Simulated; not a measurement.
The numbers below are computed, except where a source is named.
Species: Ac17+. Configuration: [Xe] 4f14 5d4.

Level of theory: scalar-relativistic Kohn-Sham, LDA (Slater exchange, VWN5 correlation), spin-polarised, spherical densities, finite nucleus; open shells are filled with parallel spins first (spin-orbit coupling, left out, can overturn this in heavy ions); Fermi nuclear charge, rms radius 5.6697 fm (a radial shooting solver on a logarithmic mesh with Libxc functionals).

Energy parts (hartree):
total: -25583.1639
kinetic: 29670.2766
electron-nucleus: -63533.0302
Hartree: 8698.7444
exchange-correlation: -419.1548

Orbitals (lengths in bohr, moments of r in powers of bohr; <r^-3> diverges for s and p1/2):
[
 {"orbital": "1s up", "occ.": "1", "eigenvalue (hartree)": "-3941.357", "<r>": "0.01434", "<r^-3>": "-"},
 {"orbital": "1s down", "occ.": "1", "eigenvalue (hartree)": "-3941.355", "<r>": "0.01434", "<r^-3>": "-"},
 {"orbital": "2s up", "occ.": "1", "eigenvalue (hartree)": "-737.9102", "<r>": "0.06024", "<r^-3>": "-"},
 {"orbital": "2s down", "occ.": "1", "eigenvalue (hartree)": "-737.8775", "<r>": "0.06024", "<r^-3>": "-"},
 {"orbital": "2p up", "occ.": "3", "eigenvalue (hartree)": "-622.3220", "<r>": "0.05563", "<r^-3>": "41280"},
 {"orbital": "2p down", "occ.": "3", "eigenvalue (hartree)": "-622.2935", "<r>": "0.05563", "<r^-3>": "41280"},
 {"orbital": "3s up", "occ.": "1", "eigenvalue (hartree)": "-193.1557", "<r>": "0.1554", "<r^-3>": "-"},
 {"orbital": "3s down", "occ.": "1", "eigenvalue (hartree)": "-193.1375", "<r>": "0.1553", "<r^-3>": "-"},
 {"orbital": "3p up", "occ.": "3", "eigenvalue (hartree)": "-160.7631", "<r>": "0.1588", "<r^-3>": "9889"},
 {"orbital": "3p down", "occ.": "3", "eigenvalue (hartree)": "-160.7440", "<r>": "0.1588", "<r^-3>": "9889"},
 {"orbital": "3d up", "occ.": "5", "eigenvalue (hartree)": "-131.1049", "<r>": "0.1442", "<r^-3>": "1133"},
 {"orbital": "3d down", "occ.": "5", "eigenvalue (hartree)": "-131.0787", "<r>": "0.1442", "<r^-3>": "1132"},
 {"orbital": "4s up", "occ.": "1", "eigenvalue (hartree)": "-56.95772", "<r>": "0.3374", "<r^-3>": "-"},
 {"orbital": "4s down", "occ.": "1", "eigenvalue (hartree)": "-56.92473", "<r>": "0.3374", "<r^-3>": "-"},
 {"orbital": "4p up", "occ.": "3", "eigenvalue (hartree)": "-46.32614", "<r>": "0.3617", "<r^-3>": "2568"},
 {"orbital": "4p down", "occ.": "3", "eigenvalue (hartree)": "-46.29258", "<r>": "0.3616", "<r^-3>": "2568"},
 {"orbital": "4d up", "occ.": "5", "eigenvalue (hartree)": "-35.11559", "<r>": "0.3757", "<r^-3>": "266.6"},
 {"orbital": "4d down", "occ.": "5", "eigenvalue (hartree)": "-35.07640", "<r>": "0.3754", "<r^-3>": "266.8"},
 {"orbital": "4f up", "occ.": "7", "eigenvalue (hartree)": "-23.05039", "<r>": "0.3744", "<r^-3>": "58.79"},
 {"orbital": "4f down", "occ.": "7", "eigenvalue (hartree)": "-23.00756", "<r>": "0.3737", "<r^-3>": "58.93"},
 {"orbital": "5s up", "occ.": "1", "eigenvalue (hartree)": "-21.10156", "<r>": "0.6928", "<r^-3>": "-"},
 {"orbital": "5s down", "occ.": "1", "eigenvalue (hartree)": "-20.94371", "<r>": "0.6910", "<r^-3>": "-"},
 {"orbital": "5p up", "occ.": "3", "eigenvalue (hartree)": "-17.67568", "<r>": "0.7637", "<r^-3>": "652.8"},
 {"orbital": "5p down", "occ.": "3", "eigenvalue (hartree)": "-17.49872", "<r>": "0.7623", "<r^-3>": "658.3"},
 {"orbital": "5d up", "occ.": "4", "eigenvalue (hartree)": "-13.82211", "<r>": "0.8561", "<r^-3>": "61.52"},
 {"orbital": "5d down", "occ.": "0", "eigenvalue (hartree)": "-13.63645", "<r>": "0.8561", "<r^-3>": "61.76"}
]

The highest occupied level is 5d up at -376.12 eV. Summed over all electrons, <r^2> = 13.83 bohr^2, which gives a Langevin (diamagnetic) susceptibility term of -11 x 10^-6 cm^3/mol. The electron density at the nucleus is 5.286e+06 e/bohr^3 (large components only). Spin moment in Bohr magnetons: 4.

Timing: the calculation behind this took 0.22 s (wall time) on one thread (processor not recorded).
